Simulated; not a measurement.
Results of a calculation; reference values are marked as such.
The table gives one normalised radial function P(r) = r R(r) of Fm88+ in [Ne] 3s2 (r in bohr). Code: a radial shooting solver on a logarithmic mesh with Libxc functionals. Model: scalar-relativistic Kohn-Sham, Slater X-alpha with alpha = 0.985, spin-polarised, spherical densities, finite nucleus; Fermi nuclear charge, rms radius 5.89 fm (estimated from 0.836 A^(1/3) + 0.57 fm).

| r | P |
|---|---|
| 0.00144 | 1.8453 |
| 0.001787 | 2.0451 |
| 0.0022 | 2.2318 |
| 0.002731 | 2.4058 |
| 0.003362 | 2.5362 |
| 0.00414 | 2.6063 |
| 0.005138 | 2.5834 |
| 0.006326 | 2.4332 |
| 0.007851 | 2.1034 |
| 0.009666 | 1.5830 |
| 0.012 | 0.8088 |
| 0.01477 | -0.1556 |
| 0.01833 | -1.3305 |
| 0.02257 | -2.5184 |
| 0.02779 | -3.5948 |
| 0.03449 | -4.3802 |
| 0.04246 | -4.6312 |
| 0.0527 | -4.2801 |
| 0.06489 | -3.4398 |
| 0.08053 | -2.3128 |
| 0.09915 | -1.3006 |
| 0.1231 | -0.5615 |
| 0.1515 | -0.1883 |
| 0.1865 | -0.0449 |
| 0.2315 | -0.0065 |
| 0.285 | -0.0006 |
| 0.3538 | 0.0000 |

Which n and l does it have? It may be an empty orbital.

Answer. n = 2, l = 0: the number of nodes gives n - l - 1 = 1, the rise at small r (about r^(l+1), flatter next to the nucleus through relativity) gives l, and the extent must fit the shell. The curve is that of 2s. 2s: eigenvalue -36690 eV, 1 radial node at r = 0.0143 bohr, <r> = 0.0497 bohr, 90 % of the charge inside 0.0778 bohr.

Run time: the calculation behind this took 0.09 s (wall time) on one thread (processor not recorded).
